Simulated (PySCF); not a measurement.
One ligand Y is varied and pulled off as a radical: Zn(CH3)1–Y. Gas-phase values, no solvent. One relaxed conformer stands for each flexible species; it need not be the lowest. Multiplicities are imposed; where one is given, others were not computed. Strings in code marks are SMILES.

Level of theory: PBE-D3(BJ)/def2-TZVP // PBE-D3(BJ)/def2-SVP (PySCF). 

```tsv
species	LUMO (eV)	mean distance from the central atom to its bonded neighbours (Å)
Y = Cl ([Zn(CH3)(Cl)])	___	___
Y = F ([Zn(CH3)(F)])	-1.39	1.838
Y = Br ([Zn(CH3)(Br)])	-1.44	2.097
Y = OH	-1.17	1.859
Y = NH2 ([Zn(CH3)(NH2)])	-0.82	___
Y = CH3	___	1.947
Y = OCH3	-1.13	1.859
Y = N(CH3)2 ([Zn(CH3)(N(CH3)2)])	-0.77	1.880
Y = SH ([Zn(CH3)(SH)])	-1.12	2.067
```

Complete the blanks.


- Y = Cl ([Zn(CH3)(Cl)]), LUMO (eV): -1.37
- Y = Cl ([Zn(CH3)(Cl)]), mean distance from the central atom to its bonded neighbours (Å): 2.027
- Y = NH2 ([Zn(CH3)(NH2)]), mean distance from the central atom to its bonded neighbours (Å): 1.886
- Y = CH3, LUMO (eV): -0.54
